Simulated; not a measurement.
Computed with an electronic-structure code on PBE0-D4/def2-TZVP structures; ΔE is electronic, products minus reactants. CCSD(T)/CBS adds triple-zeta CCSD(T) − MP2 to the extrapolated MP2 energy (def2 sets, frozen cores). DFT in def2-TZVPP. One conformer a species, not always the lowest.

`N[SiH2][SiH](O)S` + `CC(C)Cl` → `CC(Cl)[SiH2]N` + `C[SiH](O)S`  (formal exchange of groups at the Si–Si bond)

```tsv
level	ΔE (kJ/mol)
r2SCAN	-44.2
MP2/CBS(def2)	-52.4
```

Question: What does CCSD(T)/CBS give? (Best estimate.)

Answer: the program gave: -46.0 kJ/mol. The listed levels differ from it by 1.8, -6.4 kJ/mol.

Largest T1 diagnostic among the species: 0.012.

From PBE to PBE0 (25 % exact exchange), in def2-TZVPP and without D4, ΔE moves by −4.1 kJ/mol.

CCSD(T)/CBS has its own doubt, a few kJ/mol and more with outer-core shells, so smaller differences from it don't rank the levels.

Wall-clock times of runs on species here: CCSD(T)/def2-TZVPP single point (4 runs), 1.9 to 6.8 min each. They ran on 2 to 4 threads of Arm Neoverse V1 or Arm Neoverse V2. Shared hosts; development build.
